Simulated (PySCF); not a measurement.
Several structures and their simulated spectra, in scrambled order.

A. SMILES [C@@H]1(F)[C@@H]([C@@H](C(=C)C)C)[C@@H]1F
B. SMILES C=C1CCCC[C@@H]1C(F)F
C. SMILES Cc1ccccc1N
D. `InChI=1S/C5H11NSi/c1-4-5-7-6(2)3/h7H2,1-3H3`

Spectrum 1. 1H NMR (300 MHz, computed): δ 6.09 (m, 1H), 5.24 (m, 1H), 5.07 (m, 1H), 2.34 (m, 1H), 2.24 (m, 1H), 2.12 (m, 1H), 2.05 (m, 1H), 1.89 (m, 1H), 1.87 (m, 1H), 1.41 (m, 1H), 1.28 (m, 1H), 0.96 (m, 1H). 13C{1H} NMR (computed): δ 155.0 (C), 125.0 (CH), 113.1 (CH2), 51.8 (CH), 41.7 (CH2), 33.6 (CH2), 33.3 (CH2), 29.7 (CH2).

Spectrum 2. 1H NMR (300 MHz, computed): δ 7.34 (d, 1H), 7.33 (m, 1H), 6.87 (m, 1H), 6.74 (d, 1H), 3.31 (br s, 2H), 2.20 (s, 3H). 13C{1H} NMR (computed): δ 150.2 (C), 135.9 (CH), 133.0 (CH), 123.8 (C), 122.5 (CH), 117.3 (CH), 20.1 (CH3).

Spectrum 3. 1H NMR (300 MHz, computed): δ 4.90 (s, 2H), 2.66 (s, 6H), 2.10 (s, 3H). 13C{1H} NMR (computed): δ 112.5 (C), 84.2 (C), 40.7 (CH3), 6.0 (CH3).

Spectrum 4. 1H NMR (300 MHz, computed): δ 5.10 (m, 1H), 4.95 (m, 1H), 4.10 (m, 1H), 4.06 (m, 1H), 1.99 (s, 3H), 1.41 (m, 1H), 1.32 (m, 3H), 1.23 (m, 1H). 13C{1H} NMR (computed): δ 158.0 (C), 117.8 (CH2), 79.8 (CH), 76.3 (CH), 46.7 (CH), 31.4 (CH), 22.0 (CH3), 19.9 (CH3).

[PySCF 2.14.0 with density-fitted response routines: GIAO PBE0/pcSseg-1 shieldings; coordinates at the GFN2-xTB level; averaged over atoms made equivalent by symmetry, fast rotation or ring inversion; no relativistic terms; one conformer; no solvent]

Shifts are taken against calculated references (same method and geometry level): 1H (σ = 31.72 ppm) and 13C (σ = 186.93 ppm) vs TMS. Splittings of carbon signals by F and P are missing where no couplings were computed. Where no couplings were computed, multiplicities follow the n + 1 count of equivalent neighbours, and m marks all less simple cases (inequivalent or close neighbours, rings, F or P nearby). Shifts are as computed. Against solution values, carbons near 30 ppm lie about +3 ppm off and those near 130 ppm about +5 ppm. Of 1211 compounds with measured shifts, 218 miss one by over three times the rms of a fit or turn the order of signals round; such compounds aren't used in these exercises. OH and NH positions are gas-phase values without hydrogen bonding to other molecules.

Match each spectrum to its structure.

## Answers

1–B, 2–C, 3–D, 4–A.

- Spectrum 1 (B): 8 13C signals; δC 155.0 is a fully substituted alkene carbon; δC 125.0 is an sp3 CH bonded to 2 F.
- Spectrum 2 (C): 7 13C signals; δC 150.2 is an aromatic carbon bearing nitrogen; δC 135.9 is an aromatic CH.
- Spectrum 3 (D): 4 13C signals; δC 84.2 is an alkyne carbon; δC 40.7 is a methyl carbon bonded to N.
- Spectrum 4 (A): 8 13C signals; δC 158.0 is a fully substituted alkene carbon; δC 117.8 is a terminal =CH2 carbon.

Run times: 4 timed runs behind this (PBE0/pcSseg-1 NMR shielding; inputs of 17 to 22 atoms) took 21 s to 1.7 min of wall time each, on one thread of Arm Neoverse N1 or Arm Neoverse V1 (where recorded). Some hosts were shared, so the times are rough.
